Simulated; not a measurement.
Cf I, configuration [Rn] 5f10 7s2 (the NIST ground configuration). Method: scalar-relativistic Kohn-Sham, PBE, spin-unpolarised, spherical densities, point nucleus; hard spherical wall at 6 bohr; computed with a radial shooting solver on a logarithmic mesh with Libxc functionals.

Normalised radial functions P(r) = r R(r), r in bohr:

| r | 6s |
|---|---|
| 0.001688 | 0.1103 |
| 0.002621 | 0.1316 |
| 0.004102 | 0.1439 |
| 0.006421 | 0.1314 |
| 0.01005 | 0.0730 |
| 0.01573 | -0.0428 |
| 0.02442 | -0.1747 |
| 0.03823 | -0.1952 |
| 0.05983 | 0.0359 |
| 0.09365 | 0.2952 |
| 0.1454 | 0.0130 |
| 0.2276 | -0.4112 |
| 0.3562 | 0.2137 |
| 0.5575 | 0.4833 |
| 0.8657 | -0.6571 |
| 1.355 | -1.0001 |
| 2.121 | -0.3756 |
| 3.319 | -0.0445 |
| 5.154 | -0.0013 |

6s: eigenvalue -54.338 eV, 5 radial nodes at r = 0.0136, 0.0570, 0.147, 0.321, 0.688 bohr, <r> = 1.30 bohr, 90 % of the charge inside 1.85 bohr.

Time and hardware: the calculation behind this took 0.21 s on one thread (processor not recorded).
